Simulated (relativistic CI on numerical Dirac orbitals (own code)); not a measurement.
Energy levels of Db¹⁷⁺

Method of calculation: Dirac-Coulomb-Breit CI, KLI orbitals optimised for each configuration, model QED, unscaled Slater integrals (own radial code, finite nucleus).

Configurations in the expansion (outside the closed core [Kr] 4d10 4f14 5p6 5d10): 5s2 5f8 6s2, 5s2 5f10, 5s2 5f9 6s, 5s2 5f7 6s2 7s, 5s2 5f9 7s, 5s2 5f6 6s2 7s2, 5s2 5f8 7s2, 5s 5f10 6s. The list is cut by size and lacks configurations that can hold low levels.

The lowest level is 5s2 5f8 6s2 7F_6, with 54 % of that term; Hund's rules for 5s2 5f8 6s2 give 7F with J = 6, in agreement.

```
No.  Configuration  Term   J  E (cm⁻¹)   %  Next component (%)  Landé g  Lifetime (s)
  1    5s2 5f8 6s2    7F   6       0.0  54               31 5G    1.389              
  2    5s2 5f8 6s2    5D   4    7839.7  32               25 7F    1.369      1.67e+04
  3    5s2 5f8 6s2    7F   5   16543.0  69               18 5G    1.426      5.33e-03
  4    5s2 5f8 6s2    7F   2   19124.8  33               26 5D    1.396      9.58e+02
  5    5s2 5f8 6s2    7F   3   22190.0  54               23 5D    1.416      5.66e-03
  6    5s2 5f8 6s2    7F   0   27136.1  49               31 5D                       
  7    5s2 5f8 6s2    7F   1   28049.2  57               30 5D    1.422      1.35e-02
  8    5s2 5f8 6s2    7F   6   30091.3  22               17 3K    1.105      1.75e-03
  9    5s2 5f8 6s2    7F   4   38154.1  35               15 3H    1.155      1.74e-03
 10    5s2 5f8 6s2    5L  10   42377.6  52               33 3M    1.133              
 11    5s2 5f8 6s2    5H   7   43587.8  23               21 3I    1.107      5.73e-03
 12    5s2 5f8 6s2    5D   4   44843.8  41               26 7F    1.336      9.94e-04
 13    5s2 5f8 6s2    5H   5   46986.3  27               16 3H    1.114      1.83e-03
 14    5s2 5f8 6s2    3K   8   48606.5  26               25 5L    1.105      4.10e-01
 15    5s2 5f8 6s2    7F   2   49917.6  46               20 3P    1.348      9.03e-04
 16    5s2 5f8 6s2    5G   3   49959.2  31               20 5H    0.905      2.36e-03
 17    5s2 5f8 6s2    5L   9   50597.9  43               24 5K    1.123      8.89e-02
 18    5s2 5f8 6s2    5H   6   52856.8  19               18 5L    1.042      3.23e-03
 19    5s2 5f8 6s2    5G   5   54601.1  25               17 3G    1.181      1.38e-03
 20    5s2 5f8 6s2    5G   2   54650.0  53               28 3F    0.624      2.92e-03
 21    5s2 5f8 6s2    3H   6   58576.8  25               13 5G    1.092      1.16e-03
 22    5s2 5f8 6s2    5I   7   59036.7  26               21 3I    1.092      1.86e-02
 23    5s2 5f8 6s2    1S   0   60590.4  34               34 3P               7.17e-04
 24    5s2 5f8 6s2    5F   4   61511.6  31               20 5G    1.223      7.38e-03
 25    5s2 5f8 6s2    3G   5   62176.4  24               24 3H    1.172      1.21e-03
 26    5s2 5f8 6s2    5D   3   62254.3  32               22 5F    1.334      3.35e-03
 27    5s2 5f8 6s2    5P   2   64674.2  29               24 5D    1.531      5.75e-03
 28    5s2 5f8 6s2    5H   7   65346.4  40               30 5L    1.110      2.66e-03
 29    5s2 5f8 6s2    3H   4   66826.4  33               21 5H    0.873      5.94e-03
 30    5s2 5f8 6s2    5G   6   67748.9  37               28 5H    1.211      9.34e-03
```

Energies count from the lowest computed level; lifetimes are radiative, by E1, M1, E2, M2 decay to levels of this space only; some are left blank where a channel outside the calculation adds to the decay or the decay crosses a small, uncertain gap.

The mean weight of the leading LS term, summed over parents, in these 30 levels is 37 %, and that of the leading jj configuration (from the same eigenvectors) 62 %, so jj coupling describes them better and the LS labels are nominal.

At this charge energies of transitions that change n are usually good to better than 1 %, and those within a shell (Δn = 0) to a few per cent. Terms inside the open d or f shell come out 10 to 20 % too wide with unscaled integrals.

LS names give the leading component of a level, which can be under half, so a name can repeat, a term be missing and a line seem to break the LS rules.

Time and hardware: the calculation behind this took 1.2 s of wall time on one thread (processor not recorded).
